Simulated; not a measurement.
Reactions of C2H5ClOSSi (`C[Si](S)(Cl)C=O`).

Program: an electronic-structure code. Geometries: PBE0-D4/def2-TZVP. ΔE: electronic, gas phase. CBS: MP2 limit from def2 TZ/QZ plus the TZ coupled-cluster correction, frozen cores. This one scheme is used for every species. DFT in def2-TZVPP. For Se outer-core shells are correlated without core-valence functions, which leaves a few kJ/mol of doubt a bond. Scalar relativity is left out up to krypton. One conformer a species, not always the lowest.

```
                                                           reaction  CCSD(T)/CBS(def2) (kcal/mol)
         `C[Si](S)(Cl)C=O` + `CB(C)O` → `CB(C)OC=O` + `C[SiH](S)Cl`                             ?
                  `C[Si](S)(Cl)C=O` + NH₃ → `N[Si](S)(Cl)C=O` + CH₄                             ?
                     `C[Si](S)(Cl)C=O` + H₂ → `C[SiH](S)Cl` + `C=O`                          -7.4
`C[Si](S)(Cl)C=O` + `NC(F)=[Se]` → `N[Si](S)(Cl)C=O` + `CC(F)=[Se]`                          -4.9
                  `C[Si](S)(Cl)C=O` + H–F → `C[Si](F)(S)Cl` + `C=O`                         -37.2
                               `C[Si](S)(Cl)C=O` → `C[SiH](Cl)OC=S`                             ?
                  `C[Si](S)(Cl)C=O` + H₂O → `C[Si](O)(S)Cl` + `C=O`                         -29.1
                      `C[Si](S)(Cl)C=O` + H₂ → `C[SiH](S)C=O` + HCl                          20.2
                   `C[Si](S)(Cl)C=O` + H–F → `O=CF` + `C[SiH](S)Cl`                          -3.6
                 `C[Si](S)(Cl)C=O` + HCl → `C[Si](S)(Cl)Cl` + `C=O`                         -26.9
```

Task: Fill in the missing values. (Best estimate.)

Result: the program gave: `C[Si](S)(Cl)C=O` + `CB(C)O` → `CB(C)OC=O` + `C[SiH](S)Cl`: -3.7 kcal/mol; `C[Si](S)(Cl)C=O` + NH₃ → `N[Si](S)(Cl)C=O` + CH₄: -13.6 kcal/mol; `C[Si](S)(Cl)C=O` → `C[SiH](Cl)OC=S`: -6.0 kcal/mol.

Largest T1 diagnostic: 0.016, for `O=CF`.

Wall times of runs on species here (2 to 13 atoms): PBE0-D4/def2-TZVPP single point (20 runs), 0.05 to 7.5 s each; PBE0-D4/def2-TZVP vibrational analysis (15 runs), 0.15 s to 3.7 min each; PBE0-D4/def2-TZVP relaxation (20 runs), 0.15 s to 2.8 min each; CCSD(T)/def2-TZVPP single point (20 runs), 0.1 s to 7.9 min each. They ran on 2 to 4 threads of various AMD EPYC, Arm Neoverse and Intel Xeon processors (where recorded). Some hosts were shared, so the times are rough. The program was a development build.
